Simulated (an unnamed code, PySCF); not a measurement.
Complex: SiH4 (SMILES [SiH4]) (first 5 atoms) with C3H4 (SMILES C=C=C); geometry from B3LYP-D3(BJ)/def2-TZVP.
(charge 0, multiplicity 1):
```xyz
12

Si    -0.11373     0.34636     0.25170
H      1.22810     0.62145     0.80930
H     -0.01520     0.24655    -1.22423
H     -1.03985     1.44552     0.60097
H     -0.62712    -0.93335     0.78729
C     -0.42376     0.95046     3.81850
C      0.08143    -0.24762     3.83317
C      0.58647    -1.44493     3.83492
H      0.20283     1.82340     3.67641
H     -1.48726     1.11514     3.94692
H      0.67810    -2.01427     2.91705
H      0.93077    -1.91105     4.75075
```

Monomers are frozen at their geometry in the pair; levels with a basis set take the counterpoise correction.

Cores are frozen in the correlated methods. CBS(a, b) extrapolates the correlation energy as X⁻³ and adds the Hartree–Fock energy of set b.

Run with the unnamed code (Gaussian orbitals); PySCF for the dispersion terms. Values without a source in brackets are computed.

PBE/def2-TZVPPD gives -0.38 kcal/mol for the interaction energy.

How do the other levels lie against it? Give each less PBE: PBE-D3(BJ)/def2-TZVPPD, r2SCAN/def2-TZVPPD, B3LYP/def2-TZVPPD, wB97M-V/def2-TZVPPD, B2PLYP/def2-TZVPPD, MP2/CBS(aug-cc-pV(D+d)Z, aug-cc-pV(T+d)Z), MP2/CBS(aug-cc-pV(D+d)Z, aug-cc-pV(T+d)Z) + ΔCCSD(T)/aug-cc-pV(D+d)Z.

PBE-D3(BJ)/def2-TZVPPD -1.63; r2SCAN/def2-TZVPPD -0.77; B3LYP/def2-TZVPPD 1.05; wB97M-V/def2-TZVPPD -1.41; B2PLYP/def2-TZVPPD 0.11; MP2/CBS(aug-cc-pV(D+d)Z, aug-cc-pV(T+d)Z) -1.57; MP2/CBS(aug-cc-pV(D+d)Z, aug-cc-pV(T+d)Z) + ΔCCSD(T)/aug-cc-pV(D+d)Z -1.40 kcal/mol. 2 of 7 lie above PBE; the widest gap is to PBE-D3(BJ)/def2-TZVPPD.

The unnamed code is a quantum-chemistry and plane-wave program.
